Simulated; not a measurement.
Ideal-gas functions of C₂H₃AlO₂ (`C#[C][Al]([OH])[OH]`) at 800 K and 1 bar, from a frequency run at PBE0-D4/def2-TZVP.

Molar mass 86.03 g/mol, point group Cs (symmetry number 1), electronic degeneracy 1, moments of inertia 75.548, 188.919, 264.466 u Å². Harmonic wavenumbers (cm⁻¹, unscaled): 113, 156, 218, 308, 315, 343, 368, 544, 633, 646, 727, 745, 840, 945, 2139, 3458, 3964, 3966.

Use S(trans) = R[1.5 ln M + 2.5 ln T − 1.1517]; rotational temperatures θ = 24.2544 K / I; S(rot) = R[ln(√π/σ · √(T³/θAθBθC)) + 1.5]; for each mode x = 1.438777 ν̃/T, S = R[x/(eˣ − 1) − ln(1 − e⁻ˣ)] and H = RT x/(eˣ − 1); 1 cm⁻¹ = 0.0119627 kJ/mol; R = 8.31446 J/(mol·K).

Q: By hand: the entropy, in J/(mol·K).

A: Translation 184.9. Rotation: θ = 0.321, 0.1284, 0.0917 K, giving 123.8. Vibration, mode by mode: 21.58, 18.91, 16.15, 13.33, 13.15, 12.46, 11.90, 8.82, 7.67, 7.52, 6.65, 6.48, 5.63, 4.84, 0.88, 0.12, 0.05, 0.05, in all 156.2. Electronic 0.0. Sum 464.9 J/(mol·K).

Q: By hand: H − E and G − E in kJ/mol, counted from the electronic energy.

A: Zero-point energy ½ × 20428 × 0.0119627 = 122.2; thermal vibration 60.1; translation, rotation and pV give 4 RT = 26.6. H − E = 208.9 kJ/mol, and G − E = 208.9 − 800 × 464.9/1000 = -163.0 kJ/mol.

Vibration gives 34 % of the entropy, 21.6 J/(mol·K) of it from the mode under 150 cm⁻¹: soft modes count most, and the harmonic formula is weakest for them. The sum counts one conformer and one mirror image; others add a mixing term.

Wall times of runs on this molecule (8 atoms): PBE0-D4/def2-TZVP relaxation, 27 s; PBE0-D4/def2-TZVP vibrational analysis, 2.2 min. They ran on 2 threads of Intel Xeon Platinum 8259CL. The hosts were shared, so the times are rough. The program was a development build.
